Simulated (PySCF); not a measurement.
# [Gd(CN)2]+ at several levels of theory

Computed with PySCF 2.14.0 (density fitting, no spin-orbit coupling) at the geometry relaxed with PBE0:

```xyz
5
[Gd(CN)2]+ (singlet in the valence; each metal's 4f electrons, 7 of them, lie in its core potential, out of spins and levels)
Gd    0.0000    0.0000   -0.5906
C     1.8695    0.0000    0.7012
N     2.8715    0.0000    1.3017
C    -1.8695    0.0000    0.7012
N    -2.8715    0.0000    1.3017
```

| level | basis | state | HOMO (eV) | gap (eV) | charge on Gd1 (e) | population of f-type functions on Gd1 (polarisation alone where 4f lies in the core) | dipole about the centre of mass (D) | largest force component (eV/Å) |
| --- | --- | --- | --- | --- | --- | --- | --- | --- |
| PBE0 | Gd lcecp-1-SVP with ECP53, C def2-SVP, N def2-SVP | singlet | -14.14 | 5.53 | 1.61 | 0.03 | 8.16 | 0.01 |
| CAM-B3LYP | the same | singlet | -15.43 | 7.56 | 1.60 | 0.03 | 8.44 | 0.64 |
| PBE0 | Gd lcecp-1-TZVP with ECP53, C def2-TZVP, N def2-TZVP | singlet | -14.11 | 5.52 | 1.89 | 0.02 | 8.28 | 0.77 |

In the lcecp rows the 4f levels are missing from HOMO and gap, and the state counts the valence alone.

Charges are Mulliken's, which hang on the basis. The relaxation used the grid (50, 194), these runs (75, 302) or, all-electron (x2c bases, spin-free X2C Hamiltonian), (99, 590).

**Question.** What does B3LYP with Gd lcecp-1-SVP with ECP53, C def2-SVP, N def2-SVP give here?

**Answer.** state singlet, HOMO (eV) -13.83, gap (eV) 4.88, charge on Gd1 (e) 1.54, population of f-type functions on Gd1 (polarisation alone where 4f lies in the core) 0.03, dipole about the centre of mass (D) 8.03, largest force component (eV/Å) 0.21. Time: 2.5 s on 2 threads of Intel(R) Xeon(R) 6975P-C (Granite Rapids), with other jobs on the host, from an already converged density.

In the first row's basis the gap widens with exact exchange: 4.9 to 5.5 eV for B3LYP, PBE0 (a fixed share); 7.6 eV for CAM-B3LYP (rising or full at long range).

An lcecp potential fixes the number of 4f electrons, so in runs with it no electron can move into or out of that shell.
